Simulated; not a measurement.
**Nudged elastic band run: BBrF2H2**

Input file:

```yaml
crystal:
  periodic: [false, false, false]
  atoms:
    - { symbol: B, position_ang: [-1.394617, -0.489188, -0.122926] }
    - { symbol: Br, position_ang: [-1.892992, 1.157609, -0.963782] }
    - { symbol: F, position_ang: [-0.976418, -1.505034, -0.84587] }
    - { symbol: F, position_ang: [-1.466217, -0.616822, 1.183995] }
    - { symbol: H, position_ang: [2.766305, 1.044643, 0.210984] }
    - { symbol: H, position_ang: [2.96394, 0.408892, 0.5377] }
basis:
  gaussian: { orbitals: def2-mTZVP }
hamiltonian:
  xc: b3lyp
neb:
  order_check: false
  images: 3
  f_tol: 0.05
  max_iterations: 60
  climbing: true
  final_atoms:
    - { symbol: B, position_ang: [-0.31363547, -1.15696941, 0.43041163] }
    - { symbol: Br, position_ang: [0.01157683, 2.2300959, -0.97333159] }
    - { symbol: F, position_ang: [-0.73107132, -1.67736109, -0.7090354] }
    - { symbol: F, position_ang: [-1.21997399, -0.79011781, 1.31773094] }
    - { symbol: H, position_ang: [1.41137241, 2.44470046, -0.72806804] }
    - { symbol: H, position_ang: [0.84173254, -1.05024805, 0.66239347] }
  initial_path:
    images:
      - { positions_ang: [[-1.394617, -0.489188, -0.122926], [-1.892992, 1.157609, -0.963782], [-0.976418, -1.505034, -0.84587], [-1.466217, -0.616822, 1.183995], [2.766305, 1.044643, 0.210984], [2.96394, 0.408892, 0.5377]] }
      - { positions_ang: [[-0.80142766, -0.44975063, 0.0033025], [-1.34957237, 1.40079263, -0.93938711], [-0.61043843, -1.44509006, -0.79203227], [-1.10285454, -0.55193931, 1.25202034], [1.75738015, 0.86145309, 0.04672628], [2.10691384, 0.18463428, 0.42947126]] }
      - { positions_ang: [[-0.20823831, -0.41031325, 0.12953099], [-0.80615274, 1.64397626, -0.91499222], [-0.24445886, -1.38514612, -0.73819455], [-0.73949207, -0.48705662, 1.32004569], [0.7484553, 0.67826317, -0.11753143], [1.24988769, -0.03962344, 0.32124252]] }
      - { positions_ang: [[-0.26093689, -0.78364133, 0.27997131], [-0.39728795, 1.93703608, -0.94416191], [-0.48776509, -1.53125361, -0.72361497], [-0.97973303, -0.63858722, 1.31888831], [1.07991385, 1.56148182, -0.42279974], [1.04581011, -0.54493574, 0.49181799]] }
      - { positions_ang: [[-0.31363547, -1.15696941, 0.43041163], [0.01157683, 2.2300959, -0.97333159], [-0.73107132, -1.67736109, -0.7090354], [-1.21997399, -0.79011781, 1.31773094], [1.41137241, 2.44470046, -0.72806804], [0.84173254, -1.05024805, 0.66239347]] }
```

Command:

```bash
$ dft run input.yaml --threads 2 --pin off --max-ram 3072MiB --backend cpu --events-out ev --progress --plain --runs-dir out
```

Output, in part (warnings, iteration lines, the closing report on the highest movable image, with atoms numbered from 0):

```
NEB end point (image 0): max|allowed force component| = 1.133e-2 eV/Å (the criterion of neb.relax_end_points is 1.000e-2)
NEB end point (image 4): max|allowed force component| = 7.872e-3 eV/Å (the criterion of neb.relax_end_points is 1.000e-2)
NEB iter   1: max|band force component| = 5.884e0 eV/Å  barrier→ = 1.8522 eV  barrier← = 1.4656 eV  Δτ_max = 0.1991 Å  (125 SCF iters)
NEB iter   2: max|band force component| = 1.769e0 eV/Å  barrier→ = 1.2936 eV  barrier← = 0.9070 eV  Δτ_max = 0.2000 Å  (100 SCF iters)
NEB iter   3: max|band force component| = 8.262e0 eV/Å  barrier→ = 1.1972 eV  barrier← = 0.8106 eV  Δτ_max = 0.1056 Å  (94 SCF iters)
NEB iter   4: max|band force component| = 2.814e0 eV/Å  barrier→ = 0.9150 eV  barrier← = 0.5284 eV  Δτ_max = 0.1869 Å  (86 SCF iters)
NEB iter   5: max|band force component| = 1.365e0 eV/Å  barrier→ = 0.7533 eV  barrier← = 0.3667 eV  Δτ_max = 0.1985 Å  (94 SCF iters)
NEB iter   6: max|band force component| = 4.444e0 eV/Å  barrier→ = 1.3339 eV  barrier← = 0.9473 eV  Δτ_max = 0.1000 Å  (96 SCF iters)
NEB iter   7: max|band force component| = 2.447e0 eV/Å  barrier→ = 0.6838 eV  barrier← = 0.2972 eV  Δτ_max = 0.1456 Å  (83 SCF iters)
NEB iter   8: max|band force component| = 6.208e-1 eV/Å  barrier→ = 0.6863 eV  barrier← = 0.2997 eV  Δτ_max = 0.2000 Å  (89 SCF iters)
NEB iter   9: max|band force component| = 4.083e0 eV/Å  barrier→ = 1.2830 eV  barrier← = 0.8964 eV  Δτ_max = 0.0990 Å  (91 SCF iters)
NEB iter  10: max|band force component| = 1.154e0 eV/Å  barrier→ = 0.7834 eV  barrier← = 0.3968 eV  Δτ_max = 0.0799 Å  (88 SCF iters)
NEB iter  11: max|band force component| = 7.855e-1 eV/Å  barrier→ = 0.6558 eV  barrier← = 0.2692 eV  Δτ_max = 0.1452 Å  (83 SCF iters)
NEB iter  12: max|band force component| = 3.856e0 eV/Å  barrier→ = 0.6594 eV  barrier← = 0.2728 eV  Δτ_max = 0.0771 Å  (89 SCF iters)
NEB iter  13: max|band force component| = 9.784e-1 eV/Å  barrier→ = 0.6560 eV  barrier← = 0.2693 eV  Δτ_max = 0.1535 Å  (79 SCF iters)
NEB iter  14: max|band force component| = 7.721e-1 eV/Å  barrier→ = 0.6692 eV  barrier← = 0.2825 eV  Δτ_max = 0.1035 Å  (85 SCF iters)
NEB iter  15: max|band force component| = 9.958e-1 eV/Å  barrier→ = 0.6565 eV  barrier← = 0.2698 eV  CI = image 2  Δτ_max = 0.1514 Å  (88 SCF iters)
NEB iter  16: max|band force component| = 9.535e-1 eV/Å  barrier→ = 0.8836 eV  barrier← = 0.4970 eV  CI = image 2  Δτ_max = 0.2000 Å  (80 SCF iters)
NEB iter  17: max|band force component| = 1.661e0 eV/Å  barrier→ = 1.4105 eV  barrier← = 1.0239 eV  CI = image 2  Δτ_max = 0.1024 Å  (92 SCF iters)
NEB iter  18: max|band force component| = 9.522e-1 eV/Å  barrier→ = 1.6782 eV  barrier← = 1.2916 eV  CI = image 2  Δτ_max = 0.1220 Å  (84 SCF iters)
NEB iter  19: max|band force component| = 1.042e0 eV/Å  barrier→ = 1.7899 eV  barrier← = 1.4033 eV  CI = image 2  Δτ_max = 0.0580 Å  (84 SCF iters)
NEB iter  20: max|band force component| = 1.061e0 eV/Å  barrier→ = 1.7593 eV  barrier← = 1.3727 eV  CI = image 2  Δτ_max = 0.0294 Å  (85 SCF iters)
NEB iter  21: max|band force component| = 4.097e-1 eV/Å  barrier→ = 1.7642 eV  barrier← = 1.3776 eV  CI = image 2  Δτ_max = 0.0196 Å  (80 SCF iters)
NEB iter  22: max|band force component| = 3.323e-1 eV/Å  barrier→ = 1.7604 eV  barrier← = 1.3738 eV  CI = image 2  Δτ_max = 0.0586 Å  (76 SCF iters)
NEB iter  23: max|band force component| = 1.612e-1 eV/Å  barrier→ = 1.7551 eV  barrier← = 1.3685 eV  CI = image 2  Δτ_max = 0.1172 Å  (82 SCF iters)
NEB iter  24: max|band force component| = 1.420e0 eV/Å  barrier→ = 1.7541 eV  barrier← = 1.3675 eV  CI = image 2  Δτ_max = 0.0587 Å  (80 SCF iters)
NEB iter  25: max|band force component| = 1.129e0 eV/Å  barrier→ = 1.7531 eV  barrier← = 1.3665 eV  CI = image 2  Δτ_max = 0.1154 Å  (80 SCF iters)
NEB iter  26: max|band force component| = 8.284e-1 eV/Å  barrier→ = 1.7530 eV  barrier← = 1.3664 eV  CI = image 2  Δτ_max = 0.1171 Å  (79 SCF iters)
NEB iter  27: max|band force component| = 1.288e0 eV/Å  barrier→ = 1.7530 eV  barrier← = 1.3664 eV  CI = image 2  Δτ_max = 0.0536 Å  (67 SCF iters)
NEB iter  28: max|band force component| = 2.261e-1 eV/Å  barrier→ = 1.7530 eV  barrier← = 1.3664 eV  CI = image 2  Δτ_max = 0.0587 Å  (66 SCF iters)
NEB iter  29: max|band force component| = 2.467e-1 eV/Å  barrier→ = 1.7530 eV  barrier← = 1.3664 eV  CI = image 2  Δτ_max = 0.0249 Å  (63 SCF iters)
NEB iter  30: max|band force component| = 1.182e-1 eV/Å  barrier→ = 1.7530 eV  barrier← = 1.3664 eV  CI = image 2  Δτ_max = 0.0292 Å  (67 SCF iters)
NEB iter  31: max|band force component| = 1.656e-1 eV/Å  barrier→ = 1.7530 eV  barrier← = 1.3664 eV  CI = image 2  Δτ_max = 0.0146 Å  (73 SCF iters)
NEB iter  32: max|band force component| = 1.084e-1 eV/Å  barrier→ = 1.7530 eV  barrier← = 1.3664 eV  CI = image 2  Δτ_max = 0.0146 Å  (65 SCF iters)
NEB iter  33: max|band force component| = 5.333e-2 eV/Å  barrier→ = 1.7530 eV  barrier← = 1.3664 eV  CI = image 2  Δτ_max = 0.0123 Å  (62 SCF iters)
NEB iter  34: max|band force component| = 2.230e-2 eV/Å  barrier→ = 1.7530 eV  barrier← = 1.3664 eV  CI = image 2  Δτ_max = 0.0000 Å  (138 SCF iters)
Total energy: -76194.11719930 eV, -2800.0821608468 hartree
Atom 0 at    -0.143981    -0.419023     0.148624 Å, force     0.000025     0.000031    -0.000013 eV/Å
Atom 1 at    -0.671054     1.598088    -0.861195 Å, force    -0.000001     0.000000     0.000000 eV/Å
Atom 2 at    -0.249024    -1.381346    -0.755630 Å, force     0.000001    -0.000045    -0.000054 eV/Å
Atom 3 at    -0.751133    -0.471022     1.324820 Å, force    -0.000029     0.000006     0.000069 eV/Å
Atom 4 at     0.695569     0.733986    -0.153267 Å, force     0.000009     0.000013    -0.000001 eV/Å
Atom 5 at     1.119624    -0.060583     0.296750 Å, force    -0.000006    -0.000005    -0.000000 eV/Å
Dipole moment:     0.386977     0.033524     0.078727 e Å
```

The forces met the threshold. Neighbouring images differ by up to 1.7 eV, so the band resolves the path poorly. Another band between the same ends (5 images) ends at a top of the same energy, where a vibrational analysis finds 1 clearly imaginary mode. So few images can step over the top or miss a turn of the path. The orbitals stay closed-shell, which can raise the energy where a bond breaks towards radicals; this wasn't checked here.

Final band (atoms are numbered from 1 in the order of the input):

| image | path coordinate (Å) | energy (kJ/mol) | B1–Br2 (Å) | H5–H6 (Å) | B1–H6 (Å) |
| --- | --- | --- | --- | --- | --- |
| 0 | 0.00 | 0.0 | 1.92 | 0.74 | 4.50 |
| 1 | 1.82 | 1.7 | 1.92 | 0.74 | 2.92 |
| 2 | 3.64 | 169.1 | 2.32 | 1.01 | 1.32 |
| 3 | 4.94 | 45.6 | 3.28 | 2.27 | 1.19 |
| 4 | 6.24 | 37.3 | 3.68 | 3.80 | 1.18 |

The run took 3.1 min on 2 threads of Intel(R) Xeon(R) Platinum 8488C (Sapphire Rapids), with other jobs on the host, peak memory 0.21 GiB.
